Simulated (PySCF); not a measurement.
Po: interval between two levels

Po [Xe] 4f14 5d10 6s2 6p4 [3P2, M_J = 2] → Po [Xe] 4f14 5d10 6s1 6p5 [3P2, M_J = 2], as a difference of total energies. All numbers are calculated (PySCF 2.14, the two-component X2C-1e Hamiltonian, in x2c-TZVPall-2c (11s11p9d3f, 110 functions)). Correlated levels: [Kr] 4d10 4f14 frozen; the 24 highest virtual spinors dropped. "Screened" scales the spin-orbit matrix elements by Boettger's factors to mimic the two-electron term; Breit and QED terms are absent.

| method | interval between two levels (cm⁻¹) |
| --- | --- |
| GHF (screened spin-orbit) | 99781 |
| GMP2 (screened spin-orbit) | 93983 |

The labels give the starting determinants; with spin-orbit coupling the two ends relaxed to ⟨J²⟩ = 6.03, ⟨L²⟩ = 2.99, ⟨S²⟩ = 1.88 and ⟨J²⟩ = 6.04, ⟨L²⟩ = 2.27, ⟨S²⟩ = 2.28.
